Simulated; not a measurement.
The numbers below are computed, except where a source is named.
Ionisation ladder of californium, from Cf LXXXIX to Cf XCVIII. Each ion is in the ground configuration listed by NIST, and IE = E(next ion) - E(this ion), with E = 0 for the bare nucleus. Code: a radial shooting solver on a logarithmic mesh with Libxc functionals. Model: scalar-relativistic Kohn-Sham, PBE, spin-polarised, spherical densities, finite nucleus; open shells are filled with parallel spins first (spin-orbit coupling, left out, can overturn this in heavy ions); Fermi nuclear charge, rms radius 5.84 fm (estimated from 0.836 A^(1/3) + 0.57 fm).

species    configuration  E (hartree)  IE, Delta-SCF (eV)  -e(HOMO) (eV)     HOMO  <r> HOMO (bohr)  IE, NIST (eV)    kind  error (eV)
Cf LXXXIX           [Ne]  -20988.7643               30378          30162       2p           0.0485          29000  theory     +1377.5
Cf XC       [He] 2s2 2p5  -19872.4103               30844          30630  2p down           0.0483          29500  theory     +1343.7
Cf XCI      [He] 2s2 2p4  -18738.9266               31301          31092  2p down           0.0481          30000  theory     +1301.3
Cf XCII     [He] 2s2 2p3  -17588.6261               31916          31691    2p up           0.0478          30500  theory     +1416.1
Cf XCIII    [He] 2s2 2p2  -16415.7322               32393          32170    2p up           0.0475          36500  theory     -4106.9
Cf XCIV     [He] 2s2 2p1  -15225.3077               32861          32642    2p up           0.0473          37100  theory     -4238.7
Cf XCV          [He] 2s2  -14017.6756               38067          37880       2s           0.0503          37900  theory      +167.3
Cf XCVI         [He] 2s1  -12618.7266               38569          38375    2s up           0.0502          38444  theory      +125.2
Cf XCVII            [He]  -11201.3541              151335         150560       1s           0.0123         150593  theory      +742.5
Cf XCVIII            1s1   -5639.8786              153469         152687    1s up           0.0123         153124  theory      +344.9

Reference values: NIST Atomic Spectra Database (exp. = measured, semi-emp. = semi-empirical, theory = theoretical value adopted there). Errors are taken from the NIST values before rounding. The ionisation energy per charge of the ion left behind rises most, in proportion, at Cf XCVII ([He]), from 401.76 to 1560.2 eV. Open shells are spherical and high-spin; term and fine-structure splittings are not resolved. Spin-orbit splitting is averaged out at the scalar-relativistic level.

Run times: 10 timed runs behind this took 0.04 to 0.09 s of wall time each (median 0.07 s), on one thread (processor not recorded).
